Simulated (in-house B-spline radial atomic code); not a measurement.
**Ionising Ra II (Ra+) with different functionals**

Computed with an all-electron radial atomic-structure program (B-spline basis): four-component Dirac-Coulomb Hamiltonian, Fermi nucleus of rms radius 5.7211 fm, spin-restricted, spherical fractional occupations for the functionals. The ionisation energy is the difference of two self-consistent energies, [Rn] 7s1 → [Xe] 4f14 5d10 6s2 6p6, without Breit or QED terms; ε is the level of the shell that loses the electron (mean over j).

Hybrids are left out here: with spherical fractional occupations of an open shell their exact exchange keeps a self-interaction that integer-occupation calculations don't have.

```csv
method,rung,ΔSCF (eV),-ε(7s) (eV)
LDA VWN5,LDA,?,?
relativistic LDA,LDA,10.31,7.92
LDA PW92,LDA,10.33,7.94
LDA exchange-only,LDA,9.49,7.09
PBE,GGA,10.12,7.69
PBEsol,GGA,10.05,7.70
BLYP,GGA,10.19,7.69
RPBE,GGA,10.08,7.57
PW91,GGA,?,?
BP86,GGA,10.19,7.88
AM05,GGA,10.02,7.65
OLYP,GGA,9.99,7.33
```

Task: What does PW91 give?

Result: ΔSCF 10.16 eV, and -ε(7s) = 7.71 eV.

Task: What does LDA VWN5 give?

Result: ΔSCF 10.33 eV, and -ε(7s) = 7.94 eV.

Task: How do they compare with the NIST value?

Result: NIST lists 10.147 eV (measured, ground level to ground level). Errors run from -0.66 to +0.18 eV; PW91 is closest (+0.02 eV), but part of that can be cancellation, since the calculations leave out Breit-QED terms, spin polarisation.

Timing: 12 timed runs behind this took 3.2 to 4.6 s of wall time each (median 3.5 s), on one thread (processor not recorded).
